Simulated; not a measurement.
Reactions of C3H5Al, SMILES `C#[C][AlH][CH3]`.

Computed with an electronic-structure code on PBE0-D4/def2-TZVP structures; ΔE is electronic, products minus reactants. CCSD(T)/CBS is the MP2 limit (def2-TZVPP, def2-QZVPP) plus CCSD(T) − MP2 in def2-TZVPP, frozen cores. Small cases extrapolate CCSD(T) itself. Functionals use def2-TZVPP. No spin–orbit coupling; open shells (•) take unrestricted orbitals. Spin–orbit coupling would lower the free atoms: a little for Al, C. For Ge outer-core shells are correlated without core-valence functions, so the limit isn't a true one: a few kJ/mol of doubt a bond, and 10 to 20 or more in all where bonds break to atoms. Scalar relativity is left out up to krypton. Each species was taken in one conformer, which may not be the lowest.

```
                                                                           reaction  CCSD(T)/CBS(def2) (kJ/mol)
                                   `C#[C][AlH][CH3]` + H₂O → `C#[C][AlH][OH]` + CH₄                        -145
              `C#[C][AlH][CH3]` + `COC[SiH2]F` → `[CH3][AlH][CH2][SiH2]F` + `C#COC`                           ?
                                  `C#[C][AlH][CH3]` + NH₃ → `C#[C][AlH][NH2]` + CH₄                        -104
                              `C#[C][AlH][CH3]` + `[OH]`• → `C#[C][Al][CH3]`• + H₂O                           ?
                   `C#[C][AlH][CH3]` + `NC[SiH3]` → `[CH3][AlH][NH]C[SiH3]` + `C#C`                         -33
                    `C#[C][AlH][CH3]` + `O[SiH2]O` → `[CH3][AlH][O][SiH2]O` + `C#C`                        -100
                         `C#[C][AlH][CH3]` + `CC(O)O` → `C#COC(C)O` + `[CH3][AlH2]`                         166
                   `C#[C][AlH][CH3]` + `C[SiH2]N` → `[CH3][AlH][NH][SiH2]C` + `C#C`                         -45
`C#[C][AlH][CH3]` + `N=[C](O)[GeH2][OH]` → `[CH3][AlH][C](=N)O` + `C#[C][GeH2][OH]`                          30
                                              `C#[C][AlH][CH3]` → Al• + 3 C• + 5 H•                           ?
```

(1) Fill in the missing values. (Best estimate.)

Largest T1 diagnostic: 0.018, for Al•.

Extrapolated directly: `C#[C][AlH][CH3]` + `[OH]`• → `C#[C][Al][CH3]`• + H₂O; `C#[C][AlH][CH3]` → Al• + 3 C• + 5 H•.

Results:

(1) The calculation gave: `C#[C][AlH][CH3]` + `COC[SiH2]F` → `[CH3][AlH][CH2][SiH2]F` + `C#COC`: +26.9 kJ/mol; `C#[C][AlH][CH3]` + `[OH]`• → `C#[C][Al][CH3]`• + H₂O: -153.1 kJ/mol; `C#[C][AlH][CH3]` → Al• + 3 C• + 5 H•: +3452.3 kJ/mol.

Wall times of runs on species here (2 to 15 atoms): PBE0-D4/def2-TZVPP single point (24 runs), 0.2 to 7 s each on 2 to 4 threads; CCSD(T)/def2-QZVPP single point (9 runs), 1.4 s to 6.2 min each on 2 threads, plus one NVIDIA H100 GPU for 3 of the runs; PBE0-D4/def2-TZVP relaxation (24 runs), 0.8 s to 2.5 min each on 2 to 4 threads; MP2/def2-QZVPP single point (15 runs), 4.9 to 34 s each on 2 to 4 threads; CCSD(T)/def2-TZVPP single point (24 runs), 0.3 s to 4.6 min each on 2 to 4 threads, plus one NVIDIA H100 GPU for 2 of the runs; PBE0-D4/def2-TZVP vibrational analysis (19 runs), 0.8 s to 6.3 min each on 2 to 4 threads. They ran on various AMD EPYC, Arm Neoverse and Intel Xeon processors (where recorded). Some hosts and some GPUs were shared with other jobs. The program was a development build.
